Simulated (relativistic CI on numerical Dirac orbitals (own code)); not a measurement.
**One change at a time: Bh LXXVIII**

Base calculation: Dirac-Coulomb-Breit CI, KLI orbitals optimised for each configuration, a model potential for QED, unscaled Slater integrals.

Configurations in the expansion (outside the closed core [Ar]): 3d10 4s2, 3d10 4s 4p, 3d10 4p2, 3d10 4s 4d, 3d10 4s 4f, 3d10 4d2, 3d10 4p 4d, 3d10 4f2, 3d10 4p 4f, 3d10 4d 4f, 3d10 4s 5s, 3d10 4s 5p, 3d10 4s 5d, 3d10 4s 5f, 3d10 4s 5g, 3d10 4s 6s, 3d9 4s2 4p, 3d10 4s 6p, 3d10 4s 6d, 3d10 4s 6f, 3d9 4s2 4d, 3d10 4s 7s, 3d9 4s2 4f, 3d9 4s2 5s, 3d9 4s2 5p, 3d9 4s2 5d. Double excitations out of closed p, d and f shells are left out; levels of such configurations are missing from the list, as are those of other unlisted configurations, and high levels can miss mixing partners. These lack a partner that the ground configuration has and come out too high: 3d9 4s2 4p, 3d9 4s2 4d, 3d9 4s2 4f, 3d9 4s2 5s, 3d9 4s2 5p.

Variants: (1) P86 correlation estimate; (2) QED terms removed; (3) only the first 3 configurations. Shifts of the energy above 3d10 4s2 1S_0, in eV, for the lowest level and the first level of each name with at least 55 % of one term (blank where a level changes its place among those of its configuration and J or its character, or is not in the variant):

```csv
Level,Base,Δ(1),Δ(2),Δ(3)
3d10 4s2 1S_0,0.00,0.00,0.00,0.00
3d10 4s 4p 3P°_0,173.53,+0.08,+5.21,-0.34
3d10 4s 4p 3P°_1,187.84,+0.08,+5.22,+0.33
3d10 4p2 3P_0,393.33,+0.15,+10.54,+0.01
3d10 4s 4p 3P°_2,918.14,+0.08,+5.30,-0.36
3d10 4s 4p 1P°_1,945.77,+0.08,+5.32,+1.29
3d10 4p2 3P_1,1124.95,+0.15,+10.68,-0.37
3d10 4p2 1D_2,1126.87,+0.15,+10.50,+4.94
3d10 4s 4d 3D_1,1199.46,+0.25,+6.93,
3d10 4s 4d 3D_2,1209.08,+0.25,+7.08,
3d10 4s 4d 3D_3,1338.23,+0.25,+6.67,
3d10 4s 4d 1D_2,1352.47,+0.25,+6.72,
3d10 4p 4d 3F°_2,1381.73,+0.33,+12.31,
3d10 4s 4f 3F°_2,1622.28,+0.91,+7.04,
```

At this charge energies of transitions that change n are usually good to better than 1 %, and those within a shell (Δn = 0) to a few per cent.

Ionisation energy from the two ground configurations alone: base 7037.17 eV; QED terms removed 7044.11 eV. The NIST ASD value (theoretical) is 7040 eV.

LS names give the leading component of a level, which can be under half, so a name can repeat, a term be missing and a line seem to break the LS rules.

Timing: 4 timed runs behind this needed 0.07 to 1.6 s of wall time each, on one thread of Intel Xeon 6975P-C (Granite Rapids). The hosts were shared with other jobs.
